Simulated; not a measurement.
Reactions of C2H5ClSSi, SMILES `C=C(S)[SiH2]Cl`.

Program: an electronic-structure code. Geometries: PBE0-D4/def2-TZVP. ΔE: electronic, gas phase. CCSD(T)/CBS is the MP2 limit (def2-TZVPP, def2-QZVPP) plus CCSD(T) − MP2 in def2-TZVPP, frozen cores. This one scheme is used for every species. DFT in def2-TZVPP. For Ge outer-core shells are correlated without core-valence functions, which leaves a few kJ/mol of doubt a bond. Scalar relativity is left out up to krypton. Each species was taken in one conformer, which may not be the lowest.

| reaction | r2SCAN-D4 (kJ/mol) | HF/CBS(def2) (kJ/mol) |
| --- | --- | --- |
| `C=C(S)[SiH2]Cl` + H₂ → `C=CS` + `[SiH3]Cl` | -10 | -46 |
| `C=C(S)[SiH2]Cl` + `C=[CH][GeH3]` → `C=C[SiH2]Cl` + `C=[C](S)[GeH3]` | -4 | -8 |
| `C=C(S)[SiH2]Cl` + `C[SiH2]C` → `C[SiH2]C[SiH2]Cl` + `C=CS` | -6 | -11 |
| `C=C(S)[SiH2]Cl` + `O[SiH2]OCF` → `O[SiH2]O[SiH2]Cl` + `C=C(S)CF` | -144 | -160 |
| `C=C(S)[SiH2]Cl` + `O[Si](O)(O)Cl` → `O[Si](O)(Cl)[SiH2]Cl` + `C=C(O)S` | 179 | 202 |

Task: Give the CCSD(T)/CBS values in the same order. (An estimate is asked.)

Result: The calculation gave: -10, -5, -6, -149, 192 kJ/mol.

Largest T1 diagnostic: 0.012, for `C=C(O)S`.

Wall times of runs on species here: PBE0-D4/def2-TZVP vibrational analysis (9 runs), 0.15 s to 2.8 min each. They ran on 2 to 4 threads of various AMD EPYC, Arm Neoverse and Intel Xeon processors (where recorded). Some shared hosts; development build.
